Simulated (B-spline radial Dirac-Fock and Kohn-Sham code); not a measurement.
# The Cm atom: differential elastic cross section for positrons at 138 eV

Model: relativistic (Dirac) partial waves in the static field of the Dirac-Fock atom, without polarisation or absorption potentials. Program: a radial atomic solver. Below a few hundred eV the neglected polarisation potential matters, most of all at small angles.

Input file task.json (cfg lists n, l and occupation; rrms is the nuclear radius in fm):

```json
{"items": [{
  "Z": 96,
  "q": 0,
  "cfg": [[1, 0, 2], [2, 0, 2], [2, 1, 6], [3, 0, 2], [3, 1, 6], [3, 2, 10], [4, 0, 2], [4, 1, 6], [4, 2, 10], [4, 3, 14], [5, 0, 2], [5, 1, 6], [5, 2, 10], [5, 3, 7], [6, 0, 2], [6, 1, 6], [6, 2, 1], [7, 0, 2]],
  "A": 247,
  "rrms": 5.8153,
  "do": "elastic",
  "energies": [[138.0, 1]],
  "theta": [0, 10, 20, 30, 40, 50, 60, 70, 80, 90, 100, 110, 120, 130, 140, 150, 160, 170, 180]
}]}
```

Command: `python xray2_run.py task.json out`

```csv
θ (°),dσ/dΩ (a₀²/sr)
0,164
10,66.9
20,13.0
30,4.25
40,2.03
50,1.20
60,0.798
70,0.571
80,0.432
90,0.342
100,0.281
110,0.238
120,0.208
130,0.185
140,0.169
150,0.158
160,0.151
170,0.146
180,0.145
```

The total elastic cross section is 28.8 a₀², the first transport cross section 4.79 a₀² and the second, weighted with (3/2) sin²θ, 8.17 a₀². The mean deflection is ⟨1 − cos θ⟩ = 0.166, and 4.8 % of the collisions scatter beyond 90°.

Values without a named source are computed, but for edge energies of neutral atoms, which are taken from tables.
